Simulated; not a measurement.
Reaction (redistribution): `[GeH3][SeH]` + `F[CH2][InH][SiH3]` → `[SiH3][Se][GeH3]` + `F[CH2][InH2]`

Gas-phase electronic energies from the program, PBE0-D4/def2-TZVP geometries. CCSD(T)/CBS adds triple-zeta CCSD(T) − MP2 to the extrapolated MP2 energy (def2 sets, frozen cores). Functionals use def2-TZVPP. B3LYP here is the variant with VWN-RPA as its local correlation; programs differ in this. Elements past krypton have def2 core potentials. For Ge, In, Se outer-core shells are correlated without core-valence functions, which leaves a few kJ/mol of doubt a bond. Scalar relativity is left out up to krypton. One conformer a species, not always the lowest.

`[GeH3][SeH]`:

Z-matrix (Å, degrees):
```
Ge
Se 1 2.357
H 1 1.536 2 110.4
H 1 1.536 2 110.4 3 121.8
H 1 1.533 2 104.9 3 -119.1
H 2 1.469 1 93.0 3 -60.2
```

`F[CH2][InH][SiH3]`:

Cartesian coordinates in Å:
```
F 0.008 -0.536 3.163
C -0.581 -0.481 1.905
In 0.823 0.176 0.365
Si 0.041 0.364 -2.086
H -0.971 -1.477 1.669
H -1.437 0.200 1.960
H 2.441 0.549 0.840
H 0.760 -0.631 -2.932
H 0.336 1.717 -2.638
H -1.419 0.119 -2.247
```

`[SiH3][Se][GeH3]`:

```xyz
9

Si    0.477   -1.586    0.394
Se    1.550    0.400    0.118
Ge   -0.404    1.617   -0.391
H    -0.525   -1.500    1.488
H     1.519   -2.583    0.738
H    -0.220   -1.991   -0.855
H    -1.387    1.536    0.787
H     0.049    3.063   -0.622
H    -1.059    1.044   -1.657
```

`F[CH2][InH2]`:

Cartesian coordinates in Å:
```
F 0.547 -0.639 1.777
C 0.704 -0.571 0.397
In -0.821 0.676 -0.538
H 0.666 -1.592 0.001
H 1.705 -0.180 0.188
H -2.019 1.443 0.431
H -0.781 0.862 -2.257
```

```
          level  ΔE (kJ/mol)  difference from CCSD(T)/CBS
         PBE-D4        -26.2                          8.5
        PBE0-D4        -30.5                          4.2
       B3LYP-D4        -31.8                          2.9
        ωB97X-V        -34.3                          0.4
         B2PLYP        -30.8                          3.9
            PBE        -22.3                         12.4
         r2SCAN        -31.4                          3.3
           PBE0        -27.2                          7.5
  HF/def2-TZVPP        -38.4                         -3.7
 MP2/def2-TZVPP        -38.4                         -3.7
CCSD/def2-TZVPP        -31.4                          3.3
  HF/def2-QZVPP        -38.6                         -3.9
 MP2/def2-QZVPP        -40.1                         -5.4
   HF/CBS(def2)        -38.7                         -4.0
  MP2/CBS(def2)        -41.3                         -6.6
 CCSD/CBS(def2)        -34.4                          0.3
    CCSD(T)/CBS        -34.7                            0
```

Largest T1 diagnostic among the species: 0.013.

The D4 term adds −6.4 kJ/mol with B3LYP and −3.2 kJ/mol with PBE0; it sums over pairs of atoms, weighted by their polarisabilities, and B3LYP, whose exchange is more repulsive, gets the larger term. From PBE to PBE0 (25 % exact exchange), in def2-TZVPP and without D4, ΔE moves by −4.9 kJ/mol.

CCSD(T)/CBS has its own doubt, a few kJ/mol and more with outer-core shells, so smaller differences from it don't rank the levels.

Wall-clock times of runs on species here (6 to 10 atoms): PBE-D4/def2-TZVPP single point (4 runs), 1.6 to 2.8 s each; PBE0-D4/def2-TZVPP single point (4 runs), 2.2 to 2.9 s each; wB97X-V/def2-TZVPP single point (4 runs), 4.8 to 7.5 s each; MP2/def2-QZVPP single point (4 runs), 12 to 18 s each; CCSD(T)/def2-TZVPP single point (4 runs), 31 s to 2.4 min each; PBE0-D4/def2-TZVP vibrational analysis (3 runs), 59 s to 1.8 min each. They ran on 2 to 4 threads of various Arm Neoverse and Intel Xeon processors. The hosts were shared with other jobs. The program was a development build.
